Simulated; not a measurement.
`[F][Sn]([F])([F])[Cl]` + `CB(O)[SiH3]` → `[F][Sn]([F])([SiH3])[Cl]` + `CB(O)F`  (redistribution)

Gas-phase electronic energies from the program, PBE0-D4/def2-TZVP geometries. CCSD(T)/CBS adds triple-zeta CCSD(T) − MP2 to the extrapolated MP2 energy (def2 sets, frozen cores). Functionals use def2-TZVPP. def2 core potentials past Kr. For Sn outer-core shells are correlated without core-valence functions, which leaves a few kJ/mol of doubt a bond. Each species was taken in one conformer, which may not be the lowest.

```csv
level,ΔE (kJ/mol)
PBE-D4,-189.7
r2SCAN-D4,-194.5
ωB97M-V,-197.7
PBE-QIDH,-199.5
r2SCAN0,-203.0
BHLYP,-207.3
LC-ωPBE,-188.6
SCS-MP2/def2-QZVPP,-191.5
```

(1) What does CCSD(T)/CBS give? (An estimate is asked.)

Largest T1 diagnostic among the species: 0.014.

Results:

(1) The program gave: -191.3 kJ/mol. The listed levels differ from it by 1.6, -3.2, -6.4, -8.2, -11.7, -16.0, 2.7, -0.2 kJ/mol.

Leaving LDA and LC-ωPBE aside and taking each functional with its dispersion term where it has one, the values, not all of them listed here, spread over 26.3 kJ/mol, from BHLYP-D4 to revPBE-D4. LDA lies −15.6 kJ/mol from PBE without D4. At CCSD(T), def2-SVP lies −13.6 kJ/mol from the extrapolated value and def2-TZVPP −1.5 kJ/mol.

CCSD(T)/CBS has its own doubt, a few kJ/mol and more with outer-core shells, so smaller differences from it don't rank the levels.

Wall times of runs on species here (5 to 11 atoms): revPBE-D4/def2-TZVPP single point (4 runs), 1.1 to 2.8 s each; CCSD(T)/def2-TZVPP single point (4 runs), 72 s to 4.9 min each. They ran on 2 to 4 threads of various Arm Neoverse and Intel Xeon processors (where recorded). Some hosts were shared with other jobs. The program was a development build.
